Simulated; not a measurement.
The numbers below are computed, except where a source is named.
All-electron atom: Bi I in [Hg] 6p3. Code: a radial shooting solver on a logarithmic mesh with Libxc functionals. Model: Dirac Kohn-Sham, PBE, spin-unpolarised, spherical densities, finite nucleus; open shells are shared between the two j in proportion to 2j + 1; Fermi nuclear charge, rms radius 5.5211 fm.

Unscreened Slater integrals over Kohn-Sham orbitals (hartree). Large and small components are both included.

integral,value
"F0(6p3/2,6p3/2)",0.28309
"F2(6p3/2,6p3/2)",0.14882
"F0(6p3/2,6p1/2)",0.30320
"G2(6p3/2,6p1/2)",0.15403
"F0(6p3/2,6s1/2)",0.32863
"G1(6p3/2,6s1/2)",0.18054
"F0(6p3/2,5d5/2)",0.35931
"F2(6p3/2,5d5/2)",0.099218
"G1(6p3/2,5d5/2)",0.035342
"G3(6p3/2,5d5/2)",0.029830
"F0(6p1/2,6p1/2)",0.32919
"F0(6p1/2,6s1/2)",0.36384
"G1(6p1/2,6s1/2)",0.23500
"F0(6p1/2,5d5/2)",0.40995
"G3(6p1/2,5d5/2)",0.049266
"F0(6s1/2,6s1/2)",0.41419
"F0(6s1/2,5d5/2)",0.49341
"G2(6s1/2,5d5/2)",0.10380
"F0(5d5/2,5d5/2)",0.72026
"F2(5d5/2,5d5/2)",0.37598
"F4(5d5/2,5d5/2)",0.25110

Time and hardware: the calculation behind this needed 0.17 s of wall time on one thread (processor not recorded).
